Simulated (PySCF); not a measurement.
C21H42Cl14Si14: Orbital levels and atomic charges

System: C21H42Cl14Si14 (silsesquioxane type).

Cartesian coordinates (Å):
```
  1 Si    0.162    0.082   -4.773
  2 Si   -0.558   -2.572   -2.723
  3 Si   -3.382   -1.003   -1.659
  4 Si   -2.086    1.859   -2.800
  5 Si    0.618    3.381   -1.670
  6 Si    2.630    0.925   -2.627
  7 Si    2.520   -2.243   -1.562
  8 Si    2.432   -2.508    1.693
  9 Si   -0.687   -2.662    2.814
 10 Si   -3.344   -0.999    1.652
 11 Si    0.927    3.224    1.565
 12 Si    2.736    0.675    2.664
 13 Si    0.139    0.090    4.776
 14 Si   -1.883    1.873    2.683
 15 C    -1.262    1.319   -4.434
 16 H    -2.082    0.961   -5.061
 17 H    -0.939    2.250   -4.906
 18 C    -0.215   -1.757   -4.407
 19 H     0.632   -2.303   -4.828
 20 H    -1.059   -2.014   -5.049
 21 C     1.953    0.634   -4.380
 22 H     2.100    1.565   -4.929
 23 H     2.604   -0.089   -4.871
 24 C    -2.398   -2.551   -2.194
 25 H    -2.490   -3.283   -1.392
 26 H    -2.945   -2.989   -3.029
 27 C     0.632   -2.023   -1.343
 28 H     0.359   -2.593   -0.459
 29 H     0.437   -0.987   -1.097
 30 C    -2.307    0.553   -1.427
 31 H    -1.340    0.220   -1.071
 32 H    -2.748    1.097   -0.595
 33 C    -4.281   -1.325    0.008
 34 H    -4.614   -2.364    0.013
 35 H    -5.197   -0.734    0.019
 36 C    -1.253    3.406   -2.044
 37 H    -1.793    3.663   -1.133
 38 H    -1.440    4.237   -2.723
 39 C     1.224    1.574   -1.528
 40 H     0.368    0.940   -1.725
 41 H     1.505    1.408   -0.494
 42 C     0.985    4.292   -0.025
 43 H     0.279    5.115    0.075
 44 H     1.967    4.759   -0.092
 45 C     3.466   -0.610   -1.856
 46 H     3.905   -0.298   -0.909
 47 H     4.318   -0.851   -2.491
 48 C     3.198   -3.073    0.030
 49 H     4.274   -2.912    0.068
 50 H     3.071   -4.152   -0.055
 51 C     0.867   -3.524    2.098
 52 H     1.154   -4.295    2.812
 53 H     0.559   -4.071    1.208
 54 C     1.970   -0.662    1.551
 55 H     0.901   -0.611    1.713
 56 H     2.144   -0.366    0.521
 57 C    -1.586   -1.705    1.428
 58 H    -1.653   -2.405    0.597
 59 H    -0.960   -0.896    1.071
 60 C    -0.300   -1.746    4.444
 61 H     0.512   -2.314    4.902
 62 H    -1.162   -1.931    5.088
 63 C    -3.399    0.859    2.101
 64 H    -4.146    0.965    2.888
 65 H    -3.825    1.391    1.251
 66 C    -0.510    1.977    1.371
 67 H    -0.078    0.992    1.252
 68 H    -0.998    2.204    0.427
 69 C     2.621    2.375    1.800
 70 H     3.248    3.065    2.365
 71 H     3.105    2.290    0.828
 72 C     1.923    0.673    4.385
 73 H     1.998    1.689    4.774
 74 H     2.568    0.076    5.032
 75 C    -1.251    1.352    4.400
 76 H    -0.937    2.274    4.895
 77 H    -2.120    1.014    4.966
 78 Cl    0.199    0.087   -6.839
 79 Cl   -0.219   -4.578   -2.961
 80 Cl   -4.793   -0.720   -3.095
 81 Cl   -3.959    2.506   -3.290
 82 Cl    1.502    4.341   -3.226
 83 Cl    4.125    2.311   -2.667
 84 Cl    2.942   -3.413   -3.168
 85 Cl    3.737   -2.848    3.209
 86 Cl   -1.905   -4.226    3.311
 87 Cl   -4.334   -1.952    3.149
 88 Cl    0.677    4.401    3.200
 89 Cl    4.737    0.335    2.839
 90 Cl    0.161    0.116    6.843
 91 Cl   -2.648    3.764    2.829
```

Method: PBE/def2-SVP, gas phase, PySCF, fitting set def2-universal-JFIT, grid level 1.

Question: Give the orbital energies near the gap.

Answer: 
| orbital | eV |
| --- | --- |
| HOMO-4 | -6.96 |
| HOMO-3 | -6.89 |
| HOMO-2 | -6.81 |
| HOMO-1 | -6.79 |
| HOMO | -6.73 |
| LUMO | -1.20 |
| LUMO+1 | -1.09 |
| LUMO+2 | -0.75 |
| LUMO+3 | -0.68 |

Question: Give the partial charges of the non-hydrogen atoms.

Answer: 
| atom | Mulliken | IAO | Hirshfeld |
| --- | --- | --- | --- |
| Si1 | 0.49 | 1.01 | 0.36 |
| Si2 | 0.50 | 1.02 | 0.35 |
| Si3 | 0.52 | 1.01 | 0.35 |
| Si4 | 0.47 | 1.01 | 0.35 |
| Si5 | 0.51 | 1.01 | 0.35 |
| Si6 | 0.52 | 1.02 | 0.34 |
| Si7 | 0.48 | 1.01 | 0.35 |
| Si8 | 0.51 | 1.01 | 0.35 |
| Si9 | 0.48 | 1.01 | 0.35 |
| Si10 | 0.52 | 1.01 | 0.35 |
| Si11 | 0.49 | 1.01 | 0.35 |
| Si12 | 0.52 | 1.02 | 0.34 |
| Si13 | 0.50 | 1.01 | 0.36 |
| Si14 | 0.51 | 1.02 | 0.35 |
| C15 | -0.35 | -0.82 | -0.24 |
| C18 | -0.34 | -0.82 | -0.24 |
| C21 | -0.34 | -0.82 | -0.24 |
| C24 | -0.35 | -0.81 | -0.24 |
| C27 | -0.40 | -0.81 | -0.24 |
| C30 | -0.41 | -0.81 | -0.24 |
| C33 | -0.36 | -0.81 | -0.24 |
| C36 | -0.33 | -0.82 | -0.24 |
| C39 | -0.46 | -0.81 | -0.25 |
| C42 | -0.33 | -0.81 | -0.24 |
| C45 | -0.35 | -0.81 | -0.24 |
| C48 | -0.34 | -0.81 | -0.24 |
| C51 | -0.34 | -0.82 | -0.24 |
| C54 | -0.46 | -0.81 | -0.25 |
| C57 | -0.41 | -0.81 | -0.24 |
| C60 | -0.35 | -0.82 | -0.24 |
| C63 | -0.35 | -0.81 | -0.24 |
| C66 | -0.41 | -0.81 | -0.25 |
| C69 | -0.35 | -0.81 | -0.24 |
| C72 | -0.35 | -0.82 | -0.24 |
| C75 | -0.34 | -0.82 | -0.24 |
| Cl78 | -0.25 | -0.32 | -0.12 |
| Cl79 | -0.23 | -0.31 | -0.12 |
| Cl80 | -0.19 | -0.28 | -0.09 |
| Cl81 | -0.21 | -0.30 | -0.11 |
| Cl82 | -0.19 | -0.28 | -0.09 |
| Cl83 | -0.22 | -0.29 | -0.10 |
| Cl84 | -0.19 | -0.28 | -0.08 |
| Cl85 | -0.19 | -0.28 | -0.09 |
| Cl86 | -0.21 | -0.30 | -0.11 |
| Cl87 | -0.19 | -0.28 | -0.09 |
| Cl88 | -0.19 | -0.28 | -0.08 |
| Cl89 | -0.21 | -0.29 | -0.10 |
| Cl90 | -0.25 | -0.32 | -0.12 |
| Cl91 | -0.23 | -0.30 | -0.11 |

Timing: the TDDFT PBE/def2-SVP run behind this (91 atoms in its input) took 78 s of wall time on 8 threads of AMD EPYC 9R45, with a peak memory of 6.7 GiB. The host was shared, so the time is rough.
